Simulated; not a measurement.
Reactions of C2H6F2Sn, SMILES `C[CH2][SnH]([F])[F]`.

Calculated with an electronic-structure code (gas phase, PBE0-D4/def2-TZVP geometries, no zero-point term in ΔE). CCSD(T)/CBS is the MP2 limit (def2-TZVPP, def2-QZVPP) plus CCSD(T) − MP2 in def2-TZVPP, frozen cores. This one scheme is used for every species. Elements past krypton have def2 core potentials. For Sb, Sn outer-core shells are correlated without core-valence functions, which leaves a few kJ/mol of doubt a bond. Each species was taken in one conformer, which may not be the lowest.

```csv
reaction,MP2/CBS(def2) (kJ/mol),CCSD(T)/CBS(def2) (kJ/mol)
`C[CH2][SnH]([F])[F]` + `OC(F)(F)F` → `[F][SnH]([F])[O]C(F)(F)F` + `CC`,-28,-31
`C[CH2][SnH]([F])[F]` + `[F][SbH][SiH3]` → `C[CH2][SnH2][F]` + `[F][Sb]([F])[SiH3]`,19,18
`C[CH2][SnH]([F])[F]` + `O[SiH3]` → `[F][SnH]([F])[O][SiH3]` + `CC`,-47,-49
`C[CH2][SnH]([F])[F]` + CH₃SH → `CCSC` + `[F][SnH2][F]`,40,39
`C[CH2][SnH]([F])[F]` + `OB(F)F` → `CCOB(F)F` + `[F][SnH2][F]`,90,80
```

Largest T1 diagnostic: 0.015, for `[F][Sb]([F])[SiH3]`.

Wall-clock times of runs on species here: CCSD(T)/def2-QZVPP single point (3 runs), 14 s to 4.8 min each. They ran on 2 to 4 threads of Intel Xeon 6975P-C or Intel Xeon Platinum 8259CL (where recorded). Some shared hosts; development build.
